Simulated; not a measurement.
A set of 12 reactions (substitution), with CCSD(T)/CBS values in kJ/mol:

| reaction | ΔE |
| --- | --- |
| `CCCCC(O)CC` + H₂S → `CCS` + `CCCCCO` | 26.0 |
| `CBC(C)F` + `[NH2][GaH][CH2]F` → `C[NH][GaH][CH2]F` + `BC(C)F` | 95.8 |
| `CCC(=O)OC` + `OC(F)[SeH]` → `COC(F)[SeH]` + `COC(C)=O` | 52.2 |
| `C=CCOC(C)=O` + `[CH3][Zn][NH2]` → `C=C[NH][Zn][CH3]` + `COC(C)=O` | 7.7 |
| `CC/C=C\CC` + `CC[Si]S` → `CC[Si]SC` + `C/C=C\CC` | 12.9 |
| `NC=[Se]` + `CBN` → `CBNC=[Se]` + NH₃ | 17.0 |
| `CCCC(C)CC` + CH₃SH → `CCSC` + `CCC(C)C` | -1.7 |
| `N#CC(F)F` + H–F → `FC(F)F` + `C#N` | -22.0 |
| `CCC(=O)OC` + `CCO` → `CCOC(=O)OC` + `CC` | -20.8 |
| `ClCCCCCl` + `CCO` → `CCOCCCl` + `CCCl` | 37.3 |
| `ClCI` + H–F → `FCI` + HCl | 24.7 |
| `CCO[SiH2]P` + `[NH2][Al]([F])[Br]` → `C[NH][Al]([F])[Br]` + `CO[SiH2]P` | 57.3 |

Gas-phase electronic energies from the program, PBE0-D4/def2-TZVP geometries. CBS: MP2 limit from def2 TZ/QZ plus the TZ coupled-cluster correction, frozen cores. This one scheme is used for every species. Double bonds are as drawn, so ΔE can hold a change between cis and trans. Functionals use def2-TZVPP. B3LYP here is the variant with VWN-RPA as its local correlation; programs differ in this. def2 core potentials past Kr. For Br, Ga, I, Se outer-core shells are correlated without core-valence functions, which leaves a few kJ/mol of doubt a bond. Scalar relativity is left out up to krypton. Each species was taken in one conformer, which may not be the lowest.

(1) Give the mean, mean absolute and largest difference (level minus CCSD(T)/CBS, kJ/mol) for: r2SCAN-D4, PBE0-D4, B3LYP-D4, B2PLYP, r2SCAN, PBE0, B3LYP, HF/def2-TZVPP, SCS-MP2/def2-TZVPP, CCSD/def2-TZVPP, CCSD(T)/def2-TZVPP, SCS-MP2/def2-QZVPP, HF/CBS(def2), MP2/CBS(def2). (Estimate.)

The largest T1 diagnostic in the set is 0.017, for `CBNC=[Se]` (customary mark 0.02).

CCSD(T)/CBS is a level of theory with its own doubt, and the functionals carry their triple-zeta basis error, so these figures describe this set and don't rank the functionals.

Results:

(1) The calculation gave: 
```csv
level,mean,mean absolute,largest
r2SCAN-D4,-4.4,6.8,-16.0
PBE0-D4,-2.9,4.7,-11.6
B3LYP-D4,-5.5,6.8,-13.9
B2PLYP,-4.2,5.6,-11.9
r2SCAN,-4.7,7.3,-16.6
PBE0,-3.3,5.8,-12.1
B3LYP,-6.2,8.5,-19.5
HF/def2-TZVPP,-8.0,11.6,-24.3
SCS-MP2/def2-TZVPP,-1.9,2.5,-5.5
CCSD/def2-TZVPP,-1.6,3.7,-9.9
CCSD(T)/def2-TZVPP,-1.6,2.9,-7.6
SCS-MP2/def2-QZVPP,-0.9,1.6,-3.3
HF/CBS(def2),-8.0,11.6,-24.0
MP2/CBS(def2),2.2,3.3,11.6
```

Wall-clock times of runs on species here (2 to 24 atoms): PBE0-D4/def2-TZVPP single point (44 runs), 0.15 to 21 s each on 2 to 4 threads, plus one NVIDIA H100 GPU for 9 of the runs; r2SCAN-D4/def2-TZVPP single point (44 runs), 0.45 to 22 s each on 2 to 4 threads, plus one NVIDIA H100 GPU for 9 of the runs; PBE0-D4/def2-TZVP relaxation (44 runs), 0.6 s to 2 min each on 2 to 4 threads, plus one NVIDIA H100 GPU for 10 of the runs; PBE0-D4/def2-TZVP vibrational analysis (32 runs), 1.2 s to 7.5 min each on 2 to 4 threads, plus one NVIDIA H100 GPU for 3 of the runs. They ran on various AMD EPYC, Arm Neoverse and Intel Xeon processors (where recorded). Some hosts and some GPUs were shared with other jobs. The program was a development build.
